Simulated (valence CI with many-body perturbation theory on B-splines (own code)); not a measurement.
## Rf LXIII: E2, M1 decay

Level of theory: configuration interaction combined with many-body perturbation theory (CI+MBPT): six valence electrons over a frozen Dirac-Fock core [Kr], a basis of 7 s, 7 p, 8 d, 6 f, 4 g, 1 h functions for each j, with the one-electron correlation potential Σ1, the two-electron term Σ2, the three-electron term Σ3, Breit, model QED; selected CI, second order for the rest, scaled by the run's own slope (own B-spline code, finite nucleus).

No measured spectrum was set against this ion. As an estimate, large intervals hold to a few tenths of a per cent, small ones and those within an open d or f shell to about a per cent. Among the levels kept, up to 680 cm⁻¹ of a level comes from second order outside the variational space, and about a tenth of that is noise between levels of different J, which matters for small intervals. The list stops below the first excitations out of the core. Only levels of the ground parity were solved; by the run's estimate the other parity begins above the list, which can be wrong where configurations are misplaced.

Lines 1 to 50 of 67 in falling wavelength, among levels below 1826700 cm⁻¹, chosen from the decays that carry over 1 % of a level's rate. Wavelengths and rates use the calculated energies. Electric multipoles are in the length gauge with retardation, E1 and E2 with the static RPA response of the core. M1 uses the relativistic operator with retardation. Weak lines are less certain than strong ones. Lines between different terms over intervals too small for the method are left out, as are lines whose strength nearly cancels. The highest levels of a list are the least certain. Branching is blank where the lifetime is uncertain.

Levels are named by their leading jj configuration (3d3/2^4 stands for four electrons in 3d with j = 3/2), which in mixed levels can hold well under half, so a name can repeat and another be missing. Letters in brackets count levels of one name in rising energy.

| λ vac (nm) | Upper | Lower | Type | A (s⁻¹) | Branch % |
| --- | --- | --- | --- | --- | --- |
| 252.0 | (4d3/2^4 4d5/2^2) J=2 | (4d3/2^4 4d5/2^2) J=4 | E2 | 1.31e-02 | 100.0 |
| 99.37 | (4d3/2^3 4d5/2^3) J=0 | (4d3/2^3 4d5/2^3) J=1 [a] | M1 | 1.21e+04 |  |
| 97.93 | (4d3/2^4 4d5/2^2) J=0 | (4d3/2^4 4d5/2^2) J=2 | E2 | 5.76e+00 | 100.0 |
| 62.81 | (4d3/2^3 4d5/2^3) J=4 [b] | (4d3/2^3 4d5/2^3) J=4 [a] | M1 | 4.42e+03 | 2.5 |
| 14.46 | (4d3/2^2 4d5/2^4) J=2 [a] | (4d3/2^3 4d5/2^3) J=1 [b] | M1 | 5.36e+05 | 2.0 |
| 14.21 | (4d3/2^2 4d5/2^4) J=0 | (4d3/2^3 4d5/2^3) J=1 [b] | M1 | 1.17e+06 | 3.9 |
| 14.17 | (4d3/2^3 4d5/2^3) J=1 [a] | (4d3/2^4 4d5/2^2) J=0 | M1 | 2.21e+06 | 13.8 |
| 13.92 | (4d3/2^2 4d5/2^4) J=4 [a] | (4d3/2^3 4d5/2^3) J=4 [b] | M1 | 4.10e+05 | 2.0 |
| 13.83 | (4d3/2^2 4d5/2^4) J=3 [a] | (4d3/2^3 4d5/2^3) J=2 [b] | M1 | 6.91e+05 | 3.5 |
| 13.79 | (4d3/2^2 4d5/2^4) J=3 [a] | (4d3/2^3 4d5/2^3) J=3 [c] | M1 | 3.48e+05 | 1.8 |
| 13.47 | (4d3/2^2 4d5/2^4) J=5 | (4d3/2^3 4d5/2^3) J=4 [b] | M1 | 1.95e+06 | 15.6 |
| 13.14 | (4d3/2^2 4d5/2^4) J=2 [a] | (4d3/2^3 4d5/2^3) J=3 [b] | M1 | 3.38e+05 | 1.3 |
| 12.99 | (4d3/2^2 4d5/2^4) J=3 [b] | (4d3/2^3 4d5/2^3) J=2 [b] | M1 | 5.35e+05 | 3.9 |
| 12.97 | (4d3/2^2 4d5/2^4) J=1 | (4d3/2^3 4d5/2^3) J=2 [b] | M1 | 2.66e+06 | 15.6 |
| 12.89 | (4d3/2^2 4d5/2^4) J=3 [b] | (4d3/2^3 4d5/2^3) J=4 [b] | M1 | 3.17e+06 | 22.9 |
| 12.82 | (4d3/2^2 4d5/2^4) J=1 | (4d3/2^3 4d5/2^3) J=1 [b] | M1 | 2.60e+06 | 15.2 |
| 12.78 | (4d3/2^3 4d5/2^3) J=3 [a] | (4d3/2^4 4d5/2^2) J=2 | M1 | 3.76e+06 | 27.6 |
| 12.66 | (4d3/2^2 4d5/2^4) J=4 [b] | (4d3/2^3 4d5/2^3) J=3 [c] | M1 | 4.78e+05 | 4.9 |
| 12.64 | (4d3/2^2 4d5/2^4) J=4 [a] | (4d3/2^3 4d5/2^3) J=3 [b] | M1 | 8.67e+05 | 4.2 |
| 12.60 | (4d3/2^2 4d5/2^4) J=2 [b] | (4d3/2^3 4d5/2^3) J=2 [b] | M1 | 3.53e+05 | 3.2 |
| 12.59 | (4d3/2^2 4d5/2^4) J=4 [b] | (4d3/2^3 4d5/2^3) J=4 [b] | M1 | 1.35e+05 | 1.4 |
| 12.47 | (4d3/2^2 4d5/2^4) J=3 [a] | (4d3/2^3 4d5/2^3) J=3 [b] | M1 | 1.07e+06 | 5.4 |
| 12.46 | (4d3/2^2 4d5/2^4) J=2 [b] | (4d3/2^3 4d5/2^3) J=1 [b] | M1 | 1.85e+05 | 1.7 |
| 12.38 | (4d3/2^3 4d5/2^3) J=1 [a] | (4d3/2^4 4d5/2^2) J=2 | M1 | 1.38e+07 | 86.2 |
| 12.33 | (4d3/2^2 4d5/2^4) J=3 [a] | (4d3/2^3 4d5/2^3) J=2 [a] | M1 | 2.84e+06 | 14.3 |
| 12.30 | (4d3/2^2 4d5/2^4) J=1 | (4d3/2^3 4d5/2^3) J=0 | M1 | 3.27e+06 | 19.2 |
| 12.16 | (4d3/2^3 4d5/2^3) J=3 [a] | (4d3/2^4 4d5/2^2) J=4 | M1 | 9.87e+06 | 72.4 |
| 12.13 | (4d3/2^2 4d5/2^4) J=2 [a] | (4d3/2^3 4d5/2^3) J=1 [a] | M1 | 6.39e+06 | 23.7 |
| 12.12 | (4d3/2^3 4d5/2^3) J=4 [a] | (4d3/2^4 4d5/2^2) J=4 | M1 | 1.18e+07 | 100.0 |
| 11.98 | (4d3/2^2 4d5/2^4) J=4 [a] | (4d3/2^3 4d5/2^3) J=5 | M1 | 2.87e+06 | 14.0 |
| 11.95 | (4d3/2^2 4d5/2^4) J=0 | (4d3/2^3 4d5/2^3) J=1 [a] | M1 | 2.91e+07 | 96.1 |
| 11.92 | (4d3/2^3 4d5/2^3) J=1 [b] | (4d3/2^4 4d5/2^2) J=0 | M1 | 5.47e+06 | 93.9 |
| 11.78 | (4d3/2^2 4d5/2^4) J=3 [b] | (4d3/2^3 4d5/2^3) J=3 [b] | M1 | 5.45e+06 | 39.2 |
| 11.77 | (4d3/2^2 4d5/2^4) J=2 [a] | (4d3/2^3 4d5/2^3) J=3 [a] | M1 | 1.96e+07 | 72.7 |
| 11.68 | (4d3/2^2 4d5/2^4) J=5 | (4d3/2^3 4d5/2^3) J=6 | M1 | 6.49e+06 | 51.9 |
| 11.66 | (4d3/2^2 4d5/2^4) J=3 [b] | (4d3/2^3 4d5/2^3) J=2 [a] | M1 | 3.66e+06 | 26.4 |
| 11.64 | (4d3/2^2 4d5/2^4) J=1 | (4d3/2^3 4d5/2^3) J=2 [a] | M1 | 2.46e+06 | 14.4 |
| 11.64 | (4d3/2^2 4d5/2^4) J=5 | (4d3/2^3 4d5/2^3) J=5 | M1 | 3.30e+06 | 26.4 |
| 11.60 | (4d3/2^3 4d5/2^3) J=2 [a] | (4d3/2^4 4d5/2^2) J=2 | M1 | 7.38e+06 | 99.8 |
| 11.53 | (4d3/2^2 4d5/2^4) J=4 [b] | (4d3/2^3 4d5/2^3) J=3 [b] | M1 | 1.63e+06 | 16.8 |
| 11.53 | (4d3/2^3 4d5/2^3) J=5 | (4d3/2^4 4d5/2^2) J=4 | M1 | 2.58e+06 | 99.4 |
| 11.49 | (4d3/2^3 4d5/2^3) J=6 | (4d3/2^4 4d5/2^2) J=4 | E2 | 2.22e+03 | 100.0 |
| 11.48 | (4d3/2^3 4d5/2^3) J=3 [b] | (4d3/2^4 4d5/2^2) J=2 | M1 | 1.17e+06 | 27.8 |
| 11.46 | (4d3/2^2 4d5/2^4) J=2 [b] | (4d3/2^3 4d5/2^3) J=3 [b] | M1 | 3.25e+06 | 29.3 |
| 11.43 | (4d3/2^2 4d5/2^4) J=6 | (4d3/2^3 4d5/2^3) J=6 | M1 | 4.88e+06 | 69.8 |
| 11.39 | (4d3/2^2 4d5/2^4) J=4 [a] | (4d3/2^3 4d5/2^3) J=4 [a] | M1 | 1.62e+07 | 79.0 |
| 11.39 | (4d3/2^2 4d5/2^4) J=6 | (4d3/2^3 4d5/2^3) J=5 | M1 | 2.09e+06 | 29.9 |
| 11.34 | (4d3/2^2 4d5/2^4) J=2 [b] | (4d3/2^3 4d5/2^3) J=2 [a] | M1 | 5.53e+06 | 49.8 |
| 11.26 | (4d3/2^2 4d5/2^4) J=3 [a] | (4d3/2^3 4d5/2^3) J=4 [a] | M1 | 6.71e+06 | 33.7 |
| 11.23 | (4d3/2^2 4d5/2^4) J=3 [a] | (4d3/2^3 4d5/2^3) J=3 [a] | M1 | 8.07e+06 | 40.6 |

Run time: the run behind this took 19 min on one thread of Intel Xeon at 2.3 GHz. The host was shared with other jobs.
